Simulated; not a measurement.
Results of a calculation; reference values are marked as such.
Coulomb parameter of the 4f shell of the holmium ion Ho+ in the model configuration [Xe] 4f10 6s1 6p1, as a second difference U = [E(n + 0.5) + E(n - 0.5) - 2 E(n)] / (0.5)^2 with all orbitals relaxed. "Bare": the charge of the atom changes with n. "Screened": the 6p shell takes up the change at fixed total charge, which measures U(4f,4f) + U(6p,6p) - 2 U(4f,6p). Code: a radial shooting solver on a logarithmic mesh with Libxc functionals. Model: scalar-relativistic Kohn-Sham, PBEsol, spin-unpolarised, spherical densities, finite nucleus; Fermi nuclear charge, rms radius 5.2022 fm. Estimate both.

Answer. U(bare) = 16.780 eV, U(screened by 6p) = 9.104 eV, against the Slater integral F0(4f,4f) = 32.208 eV with frozen orbitals.

Timing: 5 timed runs behind this took 0.11 to 0.12 s of wall time each (median 0.12 s), on one thread (processor not recorded).
